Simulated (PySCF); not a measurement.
B(H)2(Cl)(SH2) (BClH₄S), SMILES ClB.S (of its parts, which are bonded in the computed structure), neutral, multiplicity 1. Atoms are numbered in the order given.

```xyz
7

B      0.9419     0.1615     0.0000
H      1.5662     0.0364     1.0189
H      1.5662     0.0364    -1.0189
Cl    -0.2365     1.5552     0.0000
S     -0.1134    -1.5474     0.0000
H     -1.0039    -1.2800    -0.9735
H     -1.0039    -1.2800     0.9735
```
Charge 0, spin multiplicity 1.

Coordinates come from a PBE0-D3(BJ)/def2-TZVP optimisation.

The numbers are results of PBE/def2-TZVPD (PySCF), not measurements.

Symmetry labels are those of the subgroup Cs that the program uses (full group Cs).

List the valence orbital energies around the gap with their symmetry. (The exact figures need the calculation; the answer reports its results.)


```json
[
 {"orbital": "HOMO−7", "symmetry": "A'", "energy (eV)": "-12.91"},
 {"orbital": "HOMO−6", "symmetry": "A\"", "energy (eV)": "-12.64"},
 {"orbital": "HOMO−5", "symmetry": "A'", "energy (eV)": "-10.54"},
 {"orbital": "HOMO−4", "symmetry": "A'", "energy (eV)": "-9.06"},
 {"orbital": "HOMO−3", "symmetry": "A\"", "energy (eV)": "-8.69"},
 {"orbital": "HOMO−2", "symmetry": "A'", "energy (eV)": "-8.49"},
 {"orbital": "HOMO−1", "symmetry": "A'", "energy (eV)": "-6.73"},
 {"orbital": "HOMO", "symmetry": "A\"", "energy (eV)": "-6.41"},
 {"orbital": "LUMO", "symmetry": "A\"", "energy (eV)": "-1.67"},
 {"orbital": "LUMO+1", "symmetry": "A'", "energy (eV)": "-1.50"},
 {"orbital": "LUMO+2", "symmetry": "A'", "energy (eV)": "-0.69"},
 {"orbital": "LUMO+3", "symmetry": "A\"", "energy (eV)": "0.26"}
]
```
